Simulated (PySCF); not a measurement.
Work out the structure from these simulated measurements.

Formula: C3H7FSi.

* Valence photoelectron: vertical ionisation energy: 10.19 eV [ΔSCF CAM-B3LYP/def2-SVPD]
* 13C NMR: chemical shifts (computed TMS as zero) by class: 91.4 (1 C), 37.4 (1 C), -1.3 (1 C) ppm [GIAO PBE/pcSseg-2]
* XPS: Si2p3/2 106.7, C1s 290.3, C1s 290.9, C1s 292.2, F1s 692.1, Si1s 1846.4 eV [ΔSCF SCAN, pcX-2 on the ionised atom, pcseg-1 elsewhere, spin-free X2C, 2p3/2 from a spin–orbit splitting computed afterwards within the 2p shell]
* Rotational structure: rotational constants A, B, C: 6.214, 3.428, 2.447 GHz [PBE0-D3(BJ)/def2-SVP]
* UV, first state: lowest singlet excitation: 6.90 eV (180 nm, f = 0.024) [TDDFT CAM-B3LYP/def2-SVPD]
* Dipole: 2.05 D [CAM-B3LYP/def2-SVPD]

The electronic properties come from PySCF, for the isolated species, density fitting. Levels stand in brackets. Isolated species at its PBE0-D3(BJ)/def2-SVP geometry (one conformer only). Each NMR value is the plain mean over a class of atoms that symmetry, rotation or inversion makes alike.

Task: Give a SMILES that accounts for the data.

Result: Numbering: `[F:1][C@H:2]1[CH2:3][CH2:4][SiH2:5]1`. Its formula, C3H7FSi, gives 1 degree of unsaturation: 1 ring and 0 π bonds in the structure found. 3 carbons fall into 3 classes; from least to most shielded: sp3 C–F carbon [C2] (91.4 ppm), four-membered-ring carbon [C3] (37.4 ppm), ring sp3 carbon bound to silicon [C4] (-1.3 ppm). The core levels belong to: Si2p3/2 106.7 eV, SiH2 silicon [Si5]; C1s 290.3 eV, sp3 carbon bound to silicon [C4]; C1s 290.9 eV, four-membered-ring carbon [C3]; C1s 292.2 eV, sp3 C–F carbon [C2]; F1s 692.1 eV, alkyl fluorine [F1]; Si1s 1846.4 eV, SiH2 silicon [Si5]. The first electron is taken from the HOMO, whose largest Löwdin shares are 0.31 on the sp3 C–F carbon, 0.20 on the SiH2 silicon, 0.19 on the alkyl fluorine and 0.10 on the four-membered-ring carbon. The optimised geometry has point group C1 and is an asymmetric top. Structure: `C1[C@H](F)[SiH2]C1`. Computed isomers that give other values at the same levels: `F[SiH]1CCC1` (13C chemical shifts (computed TMS as zero) by class: 24.3 (2 C), 14.3 (1 C) ppm); `C[C@@H]1[SiH2][C@@H]1F` (13C chemical shifts (computed TMS as zero) by class: 84.8 (1 C), 14.4 (1 C), 11.5 (1 C) ppm); `C[C@@H]1[SiH2][C@H]1F` (13C chemical shifts (computed TMS as zero) by class: 88.5 (1 C), 17.4 (1 C), 17.2 (1 C) ppm). The assignments are read from this structure; whether some other isomer fits the data as well wasn't checked. The mirror image fits equally.

Cost: 7 timed runs behind this (inputs of 12 atoms) needed 31 to 61 s of wall time each (median 46 s), on one thread (processor not recorded). Among them: PBE0-D3(BJ)/def2-SVP geometry optimisation, 31 s; PBE/pcSseg-2 NMR shielding (4 runs), 36 to 48 s each; TDDFT CAM-B3LYP/def2-SVPD, 61 s. This isn't a like-for-like benchmark.
